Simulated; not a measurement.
cis-[CoCl2(en)2]+ (C₄H₁₆Cl₂CoN₄⁺), relaxed as a singlet with RKS PBE-D4/def2-SVP, starting from the GFN2-xTB geometry. Force threshold 0.03 eV/Å.

The restricted singlet is unstable towards broken spin symmetry in Hartree–Fock (as tested in another run); at PBE-D4/def2-SVP this wasn't settled. Another isomer (singlet) lies 0.66 eV lower at PBE0-D4/def2-TZVP; other spin states weren't run for this one.

Start:

| atom | x (Å) | y (Å) | z (Å) |
| --- | --- | --- | --- |
| C1 | 1.775 | -0.525 | 1.814 |
| C2 | 2.121 | -1.409 | 0.621 |
| C3 | -1.628 | 1.918 | -0.736 |
| C4 | -1.009 | 1.315 | -1.992 |
| Cl5 | -1.374 | -1.453 | 1.897 |
| Cl6 | -1.755 | -1.774 | -1.169 |
| Co7 | -0.541 | -0.558 | 0.126 |
| N8 | 0.754 | 0.445 | 1.377 |
| N9 | 0.847 | -1.931 | 0.109 |
| N10 | -1.951 | 0.791 | 0.149 |
| N11 | 0.089 | 0.424 | -1.573 |
| H12 | 1.214 | 1.260 | 0.976 |
| H13 | 0.246 | 0.763 | 2.200 |
| H14 | 2.666 | -0.030 | 2.210 |
| H15 | 1.334 | -1.144 | 2.597 |
| H16 | 2.610 | -0.821 | -0.161 |
| H17 | 2.798 | -2.213 | 0.924 |
| H18 | 0.490 | -2.629 | 0.768 |
| H19 | 0.977 | -2.422 | -0.777 |
| H20 | -2.757 | 0.289 | -0.239 |
| H21 | -2.242 | 1.116 | 1.073 |
| H22 | -2.516 | 2.503 | -0.989 |
| H23 | -0.911 | 2.575 | -0.236 |
| H24 | -1.760 | 0.704 | -2.498 |
| H25 | -0.666 | 2.095 | -2.676 |
| H26 | 0.946 | 0.967 | -1.480 |
| H27 | 0.245 | -0.256 | -2.314 |

Estimate the energy that the relaxation releases and the steps that it takes.

0.23 eV, in 6 steps; 19 s on 2 threads of AMD EPYC 7R13 on a shared host and a share (18 GiB) of an NVIDIA H100 80GB HBM3. No frequencies were taken in this run, so the end may be a saddle point.

Does the start keep its bonding and symmetry?

By distances, no bond broke or formed. The bond that changes most is Cl6–Co7, from 2.15 to 2.24 Å (atoms count from 1). Point group C2 at the start, C2 at the end, both within 0.05 Å.

Predict the relaxed structure.


```xyz
27

C     1.792   -0.495    1.777
C     2.125   -1.406    0.604
C    -1.621    1.926   -0.721
C    -0.973    1.339   -1.967
Cl   -1.363   -1.417    2.000
Cl   -1.744   -1.788   -1.276
Co   -0.517   -0.534    0.120
N     0.719    0.454    1.347
N     0.840   -1.945    0.111
N    -1.965    0.783    0.152
N     0.105    0.397   -1.539
H     1.131    1.323    0.974
H     0.157    0.707    2.176
H     2.686    0.038    2.157
H     1.362   -1.096    2.602
H     2.613   -0.842   -0.219
H     2.829   -2.209    0.910
H     0.431   -2.620    0.783
H     0.910   -2.436   -0.793
H    -2.748    0.230   -0.243
H    -2.249    1.055    1.105
H    -2.510    2.538   -0.984
H    -0.919    2.590   -0.175
H    -1.716    0.731   -2.520
H    -0.588    2.127   -2.646
H     1.011    0.887   -1.473
H     0.201   -0.337   -2.259
```
Bond lengths: 4 × C–N 1.48 to 1.50 Å; 4 × Co–N 1.96 to 2.00 Å; 2 × Cl–Co 2.24 Å; 2 × C–C 1.52 Å; 8 × H–N 1.03 to 1.04 Å; 8 × C–H 1.11 Å.
